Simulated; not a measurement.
Results of a calculation; reference values are marked as such.
Q: U+, configuration [Rn] 5f3 7s2. Code: a radial shooting solver on a logarithmic mesh with Libxc functionals. Model: Dirac Kohn-Sham, LDA (Slater exchange, Perdew-Wang correlation), spin-unpolarised, spherical densities, finite nucleus; open shells fill j = l - 1/2 first; Fermi nuclear charge, rms radius 5.8571 fm. Some entries of the table are withheld. Estimate them.

orbital,occ.,eigenvalue (eV),<1/r> (bohr^-1),r(max) (bohr)
1s1/2,2,-115567.6,122.3,0.008138
2s1/2,2,-21593.13,30.94,0.04861
2p1/2,2,-20850.84,30.94,0.03465
2p3/2,4,-17028.13,22.78,0.04359
3s1/2,2,-5455.718,11.26,0.1372
3p1/2,2,-5112.049,11.18,0.1269
3p3/2,4,-4231.487,9.026,0.1446
3d3/2,4,-3676.199,(1),0.1112
3d5/2,6,-3497.320,(2),0.1159
4s1/2,2,-1394.151,4.830,(3)
4p1/2,2,-1238.315,4.725,0.3010
4p3/2,4,-1008.497,3.980,0.3356
4d3/2,4,-757.2555,3.802,0.3232
4d5/2,6,-714.9589,3.648,0.3332
4f5/2,6,-384.4797,3.382,0.2831
4f7/2,8,-373.4602,3.325,0.2875
5s1/2,2,-315.4318,2.146,0.6342
5p1/2,2,(4),2.036,0.6522
5p3/2,4,(5),1.758,0.7247
5d3/2,4,-110.4799,1.534,(6)
5d5/2,6,-102.3878,1.476,(7)
6s1/2,2,-55.0294,0.9050,1.351
6p1/2,2,-37.3915,0.8019,1.473
6p3/2,4,-28.3664,0.6870,1.668
5f5/2,3,-11.0321,0.9281,1.056
5f7/2,0,-10.1887,0.9022,1.077
7s1/2,2,-10.1098,0.3426,3.289

A: 
(1) 3d3/2 <1/r> (bohr^-1): 8.932
(2) 3d5/2 <1/r> (bohr^-1): 8.497
(3) 4s1/2 r(max) (bohr): 0.3053
(4) 5p1/2 eigenvalue (eV): -254.6393
(5) 5p3/2 eigenvalue (eV): -199.9693
(6) 5d3/2 r(max) (bohr): 0.7842
(7) 5d5/2 r(max) (bohr): 0.8082

The calculation behind this took 0.26 s of wall time on one thread (processor not recorded).
